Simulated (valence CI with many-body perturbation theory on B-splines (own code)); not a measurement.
E1 transitions of Md⁸⁸⁺

Computed by configuration interaction combined with many-body perturbation theory (CI+MBPT): three valence electrons over a frozen Dirac-Fock core [Ne], radial functions for each j: 11 s, 11 p, 9 d, 7 f, 5 g, 2 h, 1 i, with the one-electron correlation potential Σ1, the two-electron term Σ2, the three-electron term Σ3, Breit, model QED; selected CI, second order for the rest (own B-spline code, finite nucleus).

The last digits are not significant, and no measured levels were compared; by estimate large intervals hold to a few tenths of a per cent, small ones and those within an open d or f shell to about a per cent.

Lines 1 to 50 of 277 in falling wavelength, among levels below 4865.7 eV, chosen from the strongest by gf and those to the six lowest levels. Wavelengths and rates use the calculated energies. Electric multipoles are in the length gauge, E1 and E2 with the static RPA response of the core. Weak lines are less certain than strong ones. Lines between different terms over intervals too small for the method are left out, as are lines whose strength nearly cancels. The highest levels of a list are the least certain.

Levels are named by their leading jj configuration (3d3/2^4 stands for four electrons in 3d with j = 3/2), which in mixed levels can hold well under half, so a name can repeat and another be missing. Letters in brackets count levels of one name in rising energy.

```
λ vac (nm)                          Upper                          Lower   A (s⁻¹)  S (a.u.)
     5.244     (3s 3p1/2 3p3/2) J=3/2 [a]             (3s^2 3p3/2) J=3/2  3.95e+09  1.12e-03
     5.059      (3p1/2 3p3/2 3d5/2) J=9/2     (3s 3p3/2 3d5/2) J=7/2 [b]  1.90e+10  1.21e-02
     4.772     (3s 3p1/2 3d3/2) J=3/2 [a]     (3s 3p1/2 3p3/2) J=3/2 [b]  2.19e+09  4.71e-04
     4.743          (3p1/2 3d3/2^2) J=5/2             (3s 3d3/2^2) J=3/2  2.73e+10  8.62e-03
     4.682         (3s 3p1/2 3p3/2) J=5/2             (3s^2 3p3/2) J=3/2  3.65e+10  1.11e-02
     4.662         (3s 3p1/2 3d5/2) J=7/2             (3s^2 3d5/2) J=5/2  5.25e+10  2.10e-02
     4.530     (3s 3d3/2 3d5/2) J=7/2 [a]     (3s 3p3/2 3d5/2) J=5/2 [b]  2.96e+10  1.09e-02
     4.515          (3p1/2 3d3/2^2) J=3/2             (3s 3d3/2^2) J=5/2  3.65e+10  6.63e-03
     4.508      (3p1/2 3p3/2 3d3/2) J=7/2     (3s 3p3/2 3d3/2) J=5/2 [b]  3.06e+10  1.11e-02
     4.482     (3s 3p3/2 3d3/2) J=5/2 [b]             (3s 3p3/2^2) J=3/2  2.41e+10  6.44e-03
     4.481      (3p1/2 3p3/2 3d5/2) J=9/2     (3s 3p3/2 3d5/2) J=7/2 [a]  1.99e+10  8.85e-03
     4.407     (3s 3p1/2 3d5/2) J=5/2 [b]             (3s^2 3d5/2) J=5/2  4.26e+10  1.08e-02
     4.405     (3s 3p1/2 3d3/2) J=3/2 [a]         (3s 3p1/2 3p3/2) J=5/2  4.80e+09  8.10e-04
     4.395          (3p1/2 3p3/2^2) J=1/2             (3s 3p3/2^2) J=1/2  8.12e+10  6.81e-03
     4.393  (3p1/2 3p3/2 3d5/2) J=5/2 [a]     (3s 3p3/2 3d5/2) J=3/2 [a]  4.94e+10  1.24e-02
     4.385      (3p1/2 3p3/2 3d3/2) J=7/2         (3s 3p3/2 3d3/2) J=7/2  3.92e+10  1.31e-02
     4.344         (3s 3p1/2 3d5/2) J=3/2             (3s^2 3d5/2) J=5/2  5.84e+10  9.45e-03
     4.337             (3s 3p1/2^2) J=1/2             (3s^2 3p1/2) J=1/2  9.39e+10  7.56e-03
     4.329     (3s 3p1/2 3p3/2) J=3/2 [b]             (3s^2 3p3/2) J=3/2  5.90e+10  9.44e-03
     4.267         (3s 3p1/2 3d3/2) J=5/2     (3s 3p1/2 3p3/2) J=3/2 [b]  2.68e+10  6.17e-03
     4.266  (3p1/2 3p3/2 3d5/2) J=3/2 [b]         (3s 3p3/2 3d5/2) J=1/2  5.59e+10  8.57e-03
     4.244          (3p1/2^2 3p3/2) J=3/2     (3s 3p1/2 3p3/2) J=3/2 [b]  8.29e+10  1.25e-02
     4.214     (3s 3p3/2 3d3/2) J=5/2 [a]             (3s 3p3/2^2) J=5/2  4.93e+10  1.09e-02
     4.199          (3p1/2^2 3d5/2) J=5/2         (3s 3p1/2 3d5/2) J=3/2  7.17e+10  1.57e-02
     4.191  (3p1/2 3p3/2 3d3/2) J=3/2 [a]          (3p1/2 3p3/2^2) J=3/2  4.57e+10  6.64e-03
     4.163  (3p1/2 3p3/2 3d3/2) J=5/2 [a]     (3s 3p3/2 3d3/2) J=5/2 [a]  6.69e+10  1.43e-02
     4.160  (3p1/2 3p3/2 3d5/2) J=3/2 [a]     (3s 3p3/2 3d5/2) J=5/2 [a]  8.95e+10  1.27e-02
     4.141          (3p1/2^2 3d5/2) J=5/2     (3s 3p1/2 3d5/2) J=5/2 [b]  7.47e+10  1.57e-02
     4.121  (3p1/2 3p3/2 3d5/2) J=7/2 [b]     (3s 3p3/2 3d5/2) J=7/2 [a]  4.15e+10  1.15e-02
     4.120  (3p1/2 3p3/2 3d5/2) J=5/2 [a]     (3s 3p3/2 3d5/2) J=5/2 [a]  4.74e+10  9.81e-03
     4.002     (3s 3p1/2 3d3/2) J=3/2 [a]     (3s 3p1/2 3p3/2) J=3/2 [a]  2.15e+10  2.72e-03
     3.998         (3s 3p1/2 3p3/2) J=1/2             (3s^2 3p3/2) J=3/2  7.01e+10  4.42e-03
     3.991          (3p1/2 3p3/2^2) J=3/2             (3s 3p3/2^2) J=5/2  1.11e+11  1.39e-02
     3.982          (3p1/2^2 3d3/2) J=3/2          (3p1/2^2 3p3/2) J=3/2  9.98e+10  1.24e-02
     3.978  (3p1/2 3p3/2 3d5/2) J=5/2 [b]     (3s 3p3/2 3d5/2) J=7/2 [a]  7.37e+10  1.37e-02
     3.971         (3s 3p1/2 3d3/2) J=5/2         (3s 3p1/2 3p3/2) J=5/2  1.88e+10  3.50e-03
     3.962          (3p1/2^2 3d3/2) J=3/2         (3s 3p1/2 3d3/2) J=5/2  1.53e+11  1.88e-02
     3.952          (3p1/2^2 3p3/2) J=3/2         (3s 3p1/2 3p3/2) J=5/2  1.25e+11  1.53e-02
     3.945  (3p1/2 3p3/2 3d5/2) J=7/2 [a]         (3s 3p3/2 3d5/2) J=9/2  1.07e+11  2.59e-02
     3.945  (3p1/2 3p3/2 3d3/2) J=5/2 [b]         (3s 3p3/2 3d3/2) J=7/2  1.11e+11  2.02e-02
     3.939          (3p1/2^2 3d5/2) J=5/2         (3s 3p1/2 3d5/2) J=7/2  1.40e+11  2.54e-02
     3.937          (3p1/2 3d3/2^2) J=5/2  (3p1/2 3p3/2 3d3/2) J=5/2 [a]  4.11e+10  7.43e-03
     3.873      (3p1/2 3p3/2 3d5/2) J=9/2         (3s 3p3/2 3d5/2) J=9/2  7.46e+10  2.14e-02
     3.800          (3p1/2 3d3/2^2) J=3/2  (3p1/2 3p3/2 3d3/2) J=5/2 [b]  8.42e+10  9.12e-03
     3.709         (3s 3p1/2 3d3/2) J=1/2     (3s 3p1/2 3p3/2) J=3/2 [b]  6.49e+09  3.27e-04
     3.640         (3s 3p1/2 3d3/2) J=5/2     (3s 3p1/2 3p3/2) J=3/2 [a]  5.04e+07  7.20e-06
     3.624          (3p1/2^2 3p3/2) J=3/2     (3s 3p1/2 3p3/2) J=3/2 [a]  1.89e+10  1.78e-03
     3.486     (3s 3p1/2 3d3/2) J=3/2 [b]     (3s 3p1/2 3p3/2) J=3/2 [b]  2.20e+09  1.84e-04
     3.454             (3s^2 3d3/2) J=3/2             (3s^2 3p3/2) J=3/2  4.36e+08  3.54e-05
     3.286     (3s 3p1/2 3d3/2) J=3/2 [b]         (3s 3p1/2 3p3/2) J=5/2  3.14e+10  2.20e-03
```

Time and hardware: the calculation behind this took 82 s of wall time on one thread of Arm Neoverse V2. The host was shared, so the time is rough.
